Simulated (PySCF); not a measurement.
Compound: C6H3FS2.
Bonds: F1–C2, C2–C3 (aromatic), C3–C4 (aromatic), C4–S5 (aromatic), S5–C6 (aromatic), C6–C7 (aromatic), C7–C8 (aromatic), C8–S9 (aromatic), C2–S9 (aromatic), C4–C8 (aromatic). Hydrogens: H10 on C3; H11 on C6; H12 on C7.

Level of theory: PBE0/def2-SV(P) geometry optimisation, gas phase in PySCF 2.14.0.

(1) Give the optimised bond lengths and angles.

## Answers

(1) 
| bond | length (Å) |
| --- | --- |
| F1–C2 | 1.317 |
| C2–C3 | 1.362 |
| C3–C4 | 1.426 |
| C4–S5 | 1.725 |
| S5–C6 | 1.731 |
| C6–C7 | 1.369 |
| C7–C8 | 1.422 |
| C8–S9 | 1.735 |
| C2–S9 | 1.745 |
| C4–C8 | 1.392 |
| C3–H10 | 1.090 |
| C6–H11 | 1.091 |
| C7–H12 | 1.091 |

A selection of angles:
| angle | degrees |
| --- | --- |
| F1–C2–C3 | 126.5 |
| F1–C2–S9 | 118.3 |
| C3–C2–S9 | 115.2 |
| C2–C3–C4 | 109.3 |
| C2–C3–H10 | 123.6 |
| C4–C3–H10 | 127.0 |
| C3–C4–S5 | 134.9 |
| C3–C4–C8 | 114.5 |
| S5–C4–C8 | 110.6 |
| C4–S5–C6 | 91.4 |
| S5–C6–C7 | 113.3 |
| S5–C6–H11 | 119.3 |
| C7–C6–H11 | 127.4 |
| C6–C7–C8 | 110.7 |
| C6–C7–H12 | 123.8 |
| C8–C7–H12 | 125.4 |
| C7–C8–S9 | 134.7 |
| C4–C8–C7 | 114.0 |
| C4–C8–S9 | 111.3 |
| C2–S9–C8 | 89.7 |

The 9 heavy atoms lie in one plane (0.000 Å rms). The 5-membered ring C2–C3–C4–C8–S9 has internal angles of 89.7° to 115.2° (sum 540°, against 540° for a flat polygon); it is planar, 0.00 Å rms from its mean plane, widest ring torsion 0°. The 5-membered ring C4–S5–C6–C7–C8 has internal angles of 91.4° to 114.0° (sum 540°, against 540° for a flat polygon); it is planar, 0.00 Å rms from its mean plane, widest ring torsion 0°. The C–C distances run from 1.362 Å (C2–C3, aromatic) to 1.426 Å (C3–C4, aromatic), a spread of 0.064 Å.

Point group: Cs (every atom within 0.08 Å of its image). No PBE0/def2-SV(P) frequencies stand behind this structure, so it isn't proved a minimum.

Time: 68 s of wall time; peak memory 0.62 GiB. Hardware: Arm Neoverse N1, one thread, no GPU, shared host with 64 logical CPUs at a one-minute load of 60. This is the geometry optimisation.
